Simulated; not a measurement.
Values are calculated unless marked as measured or tabulated.
Valence configurations of Th (all share [Rn]). Code: a radial shooting solver on a logarithmic mesh with Libxc functionals. Model: scalar-relativistic Kohn-Sham, PBE, spin-polarised, spherical densities, finite nucleus; open shells are filled with parallel spins first (spin-orbit coupling, left out, can overturn this in heavy ions); Fermi nuclear charge, rms radius 5.7848 fm. Energies are relative to 6d2 7s2; eigenvalues in eV for spin up.

valence          E (eV)  moment (Bohr magnetons)   e(5f)   e(6d)   e(7p)   e(7s)
6d2 7s2           0.000                        2       -  -3.458       -  -4.699
5f1 6d2 7s1       1.067                        4  -0.743  -2.371       -  -4.182
5f1 6d1 7s2       0.304                        2  -1.533  -2.637       -  -4.278
5f1 7s2 7p1       1.927                        2  -3.667       -  -2.163  -5.419
7s2 7p2           5.441                        2       -       -  -3.077  -6.969
5f1 6d1 7s1 7p1   2.481                        4  -2.709  -3.734  -2.041  -5.283
5f1 6d2 7p1       4.061                        4  -1.907  -3.268  -1.843       -
6d1 7s2 7p1       2.405                        2       -  -5.017  -2.286  -5.911

NIST lists [Rn] 6d2 7s2 as the ground configuration; this level of theory agrees among the configurations tried. The energies are those of spherical high-spin densities, not of single terms. No valid solution was reached for [Rn] 5f2 7s2; [Rn] 5f2 6d2.

Run times: 10 timed runs behind this (2 unconverged or failed) lasted 0.31 to 3.4 s of wall time each (median 0.32 s), on one thread of Arm Neoverse V2. The hosts were shared with other jobs.
